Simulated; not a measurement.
**Worked example: C4H9Br + Cd(CH3)(OH) → C4H10O + Cd(CH3)Br**

Gas-phase species: C4H9Br (2-bromo-2-methylpropane) `CC(C)(C)Br`, singlet; Cd(CH3)(OH), singlet; C4H10O (tert-butanol) `CC(C)(C)O`, singlet; Cd(CH3)Br, singlet. The partners trade Br for OH: C–Br and Cd–OH bonds give way to C–OH and Cd–Br.

Shapes, held fixed at every level: PBE0-D4/def2-TZVP. Flexible molecules stand in one conformer, not always the lowest. Programs: an electronic-structure code. Electronic energies: no zero-point or thermal term.

At CCSD(T)/def2-TZVPP; 1 Eh = 2625.50 kJ/mol:

| species | energy (Eh) |
| --- | --- |
| C4H9Br | -2730.275173 |
| Cd(CH3)(OH) | -283.134598 |
| C4H10O | -233.292689 |
| Cd(CH3)Br | -2780.158923 |

Work out ΔE of the reaction at this level.


1. Products less reactants: (-233.292689) + (-2780.158923) − [(-2730.275173) + (-283.134598)] = -0.041841 Eh = -109.9 kJ/mol.

Other levels give -177.0 (HF/def2-SVP) to -110.7 kJ/mol (SPW92/def2-TZVPP). No measured value is set beside it here. For atoms past krypton def2 sets carry core potentials with scalar relativity. Relativity is left out for Br. Outer-core shells of Br, Cd are correlated, in sets that cover them unevenly.

Time and hardware: 26 timed runs behind this (inputs of 6 to 15 atoms) needed 0.55 s to 17 min of wall time each (median 4.7 s), on 2 to 4 threads of various AMD EPYC and Arm Neoverse processors (where recorded), plus one NVIDIA H100 GPU for 7 of the runs. Some hosts and some GPUs were shared with other jobs. The program was a development build.
